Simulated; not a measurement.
Ce4+, configuration [Xe].

Calculated with a radial shooting solver on a logarithmic mesh with Libxc functionals: scalar-relativistic Kohn-Sham, r2SCAN, spin-unpolarised, spherical densities, finite nucleus; meta-GGA in the generalised Kohn-Sham scheme; Fermi nuclear charge, rms radius 4.8771 fm.

Energy parts (hartree):
part                       energy
total                  -8858.4215
kinetic                 9389.1959
electron-nucleus      -21369.4102
Hartree                 3330.1534
exchange-correlation    -208.3606

Orbitals (lengths in bohr, moments of r in powers of bohr; <r^-3> diverges for s and p1/2; r(max) is where P^2 peaks):
1s: occ. 2; eigenvalue (hartree) -1483.834; <r^2> 0.0008212; <r> 0.02458; r(max) 0.01574
2s: occ. 2; eigenvalue (hartree) -239.6812; <r^2> 0.01306; <r> 0.1052; r(max) 0.08902
2p: occ. 6; eigenvalue (hartree) -214.7081; <r^2> 0.01042; <r> 0.09238; <r^-3> 7972; r(max) 0.07169
3s: occ. 2; eigenvalue (hartree) -53.21283; <r^2> 0.08840; <r> 0.2781; r(max) 0.2543
3p: occ. 6; eigenvalue (hartree) -45.22539; <r^2> 0.08853; <r> 0.2764; <r^-3> 1602; r(max) 0.2490
3d: occ. 10; eigenvalue (hartree) -33.88730; <r^2> 0.07581; <r> 0.2536; <r^-3> 218.5; r(max) 0.2055
4s: occ. 2; eigenvalue (hartree) -12.17691; <r^2> 0.4552; <r> 0.6356; r(max) 0.5923
4p: occ. 6; eigenvalue (hartree) -9.54313; <r^2> 0.5123; <r> 0.6717; <r^-3> 345.2; r(max) 0.6177
4d: occ. 10; eigenvalue (hartree) -5.73579; <r^2> 0.6291; <r> 0.7372; <r^-3> 39.33; r(max) 0.6493
5s: occ. 2; eigenvalue (hartree) -2.93560; <r^2> 2.406; <r> 1.468; r(max) 1.348
5p: occ. 6; eigenvalue (hartree) -2.22758; <r^2> 3.022; <r> 1.642; <r^-3> 58.11; r(max) 1.493
4f: occ. 0; eigenvalue (hartree) -1.70875; <r^2> 1.163; <r> 0.9670; <r^-3> 4.947; r(max) 0.6855
5d: occ. 0; eigenvalue (hartree) -1.27298; <r^2> 4.878; <r> 2.076; <r^-3> 5.161; r(max) 1.846
6s: occ. 0; eigenvalue (hartree) -0.99938; <r^2> 10.91; <r> 3.121; r(max) 2.919

The highest occupied level is 5p at -60.616 eV. The electron density at the nucleus is 3.976e+05 e/bohr^3 (large components only). Summed over all electrons, <r^2> = 34.77 bohr^2, which gives a Langevin (diamagnetic) susceptibility term of -27.5 x 10^-6 cm^3/mol. For comparison, the ionisation energy in NIST's Atomic Spectra Database is 65.6 eV (semi-empirical). In exact Kohn-Sham theory the highest level is minus the ionisation energy, but local and semilocal functionals leave it too shallow, through self-interaction and a potential that decays too fast; potentials with the right tail come closer. The density falls to 0.001 e/bohr^3 at r = 3.29 bohr.

Run time: the calculation behind this took 0.14 s of wall time on one thread (processor not recorded).
